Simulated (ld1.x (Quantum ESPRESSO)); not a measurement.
Eu: PAW pseudisation with LDA (PZ), scalar-relativistic reference atom.

Eu, PAW, made with ld1.x (Quantum ESPRESSO) 7.5 (LDA (PZ), scalar-relativistic). Core [Kr] 4d10, reference 4f7 5s2 5p6 5d0 6s2 6p0. Waves: 5s (bound): rcut 1.75, rcutus 2.05 bohr; 6s (bound): rcut 1.75, rcutus 2.05 bohr; 5p (bound): rcut 2.50, rcutus 2.65 bohr; 6p (bound, empty): rcut 2.50, rcutus 2.65 bohr; 5d (bound, empty): rcut 2.90, rcutus 3.30 bohr; 5d channel at 1 Ry: rcut 2.90, rcutus 3.30 bohr; 4f (bound): rcut 0.85, rcutus 1.05 bohr; 4f channel at 0.2 Ry: rcut 0.85, rcutus 1.05 bohr. Local part: all-electron potential smoothed inside 1.05 bohr (lloc = -2). Core correction: Bessel-smoothed model core, default radius (core density twice the valence density). Augmentation charge: BG, radius 0.70 bohr.

What the tests gave:

* Configuration tests: test run stopped at test 3 of 9 (negative rho)
* Lowest eigenvalue of the overlap operator: -1.10 (d channel); it is negative, so in a basis up to 400 Ry S is not positive definite and the file is unfit for use

The ghost test of this file was not conclusive. Its overlap operator is not positive definite in a basis up to 400 Ry (lowest eigenvalue s -0.22, p -0.40, d -1.10), so the file is unfit for use: the generalised eigenproblem breaks down once the basis is large enough, and its test numbers describe a broken file.

Generation and tests took about 2.9 s on one core of a shared server CPU.
